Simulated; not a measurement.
Reactions of titanium tetrachloride (`[Cl][Ti]([Cl])([Cl])[Cl]`).

Gas-phase electronic energies from the program, PBE0-D4/def2-TZVP geometries. CBS: MP2 limit from def2 TZ/QZ plus the TZ coupled-cluster correction, frozen cores. This one scheme is used for every species. def2 core potentials past Kr. For I, Se, Ti outer-core shells are correlated without core-valence functions, which leaves a few kJ/mol of doubt a bond. Scalar relativity is left out up to krypton. Each species was taken in one conformer, which may not be the lowest.

Problem. Order these by ΔE at CCSD(T)/CBS, lowest first. (Best estimate.)
A. `[Cl][Ti]([Cl])([Cl])[Cl]` + HI → `[Cl][Ti]([Cl])([Cl])[I]` + HCl
B. `[Cl][Ti]([Cl])([Cl])[Cl]` + NH₃ → `[NH2][Ti]([Cl])([Cl])[Cl]` + HCl
C. `[Cl][Ti]([Cl])([Cl])[Cl]` + `C[SeH]` → `C[Se][Ti]([Cl])([Cl])[Cl]` + HCl
D. `[Cl][Ti]([Cl])([Cl])[Cl]` + H₂S → `[SH][Ti]([Cl])([Cl])[Cl]` + HCl

Solution. A (-0.01 eV), C (+0.31 eV), D (+0.53 eV), B (+0.70 eV).

Largest T1 diagnostic: 0.026, for `[SH][Ti]([Cl])([Cl])[Cl]`, so its coupled-cluster energy is less sure.

Wall times of runs on species here: PBE0-D4/def2-TZVP vibrational analysis (10 runs), 1.5 s to 3.7 min each. They ran on 2 to 4 threads of various AMD EPYC and Arm Neoverse processors (where recorded), plus one NVIDIA H100 GPU for one of the runs. Some shared hosts and GPUs; development build.
